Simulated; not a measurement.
The program was given this input:
Input:
```yaml
crystal:
  periodic: [false, false, false]
  atoms:
    - {symbol: B, position_ang: [0.02149908, -0.02457271, -0.04758981]}
    - {symbol: Br, position_ang: [-1.60547699, -1.16290569, -0.12149488]}
    - {symbol: Br, position_ang: [0.01555139, 1.76890099, -0.90300304]}
    - {symbol: Br, position_ang: [1.58685430, -0.60248491, 1.03129646]}
basis:
  gaussian:
    orbitals: aug-pcseg-1.json
hamiltonian:
  xc: b3lyp
total_charge: -1
magnetization: {spin_polarized: true, initial_magnetization: 1}
```
The basis file holds aug-pcseg-1 in the JSON format of the Basis Set Exchange.

Q: Estimate the number of basis functions that B3LYP/aug-pcseg-1 run with an electronic-structure code returns for this input.

A: 131

Q: What <S^2> does B3LYP/aug-pcseg-1 give?

A: 0.755

Q: Predict the total energy from B3LYP/aug-pcseg-1.

A: -7746.6547 Eh

A gas-phase anion may not be bound at this level; its values then depend on the basis.

Q: Roughly what does it cost on one core?

A: around 20 core-seconds (rough).
